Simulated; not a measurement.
The numbers below are computed, except where a source is named.
Cn, configuration [Rn] 5f14 6d10 7s2 (a chosen configuration; the ground configuration is not known). Code: a radial shooting solver on a logarithmic mesh with Libxc functionals. Model: scalar-relativistic Kohn-Sham, LDA (Slater exchange, VWN5 correlation), spin-polarised, spherical densities, point nucleus.

Radial electron density D(r) = 4 pi r^2 rho(r):

```
   r/bohr * D(r) (the largest magnitude, 234, reaches the edge; | marks zero)
 0.000869 |              *
 0.001216 |                   *
 0.001688 |                         *
 0.002362 |                                *
 0.003305 |                                     *
 0.004588 |                                         *
 0.006421 |                                        *
 0.008985 |                                    *
  0.01247 |                                  *
  0.01745 |                                       *
  0.02423 |                                                  *
   0.0339 |                                                      *
  0.04744 |                                             *
  0.06586 |                                              *
  0.09216 |                                                      *
    0.129 |                                         *
    0.179 |                                       *
   0.2505 |                                      *
   0.3478 |                   *
   0.4866 |                 *
    0.681 |            *
   0.9453 |      *
    1.323 |   *
    1.836 | *
     2.57 |*
    3.596 *
    4.992 *
    6.985 *
```

D(r) has 5 maxima, at r = 0.00513, 0.0308, 0.0907, 0.212, 0.491 bohr, and minima at 0.0122, 0.0552, 0.154, 0.405 bohr, inside which lie 1.78, 10.51, 30.17, 62.80 electrons.

The calculation behind this needed 0.7 s of wall time on one thread (processor not recorded).
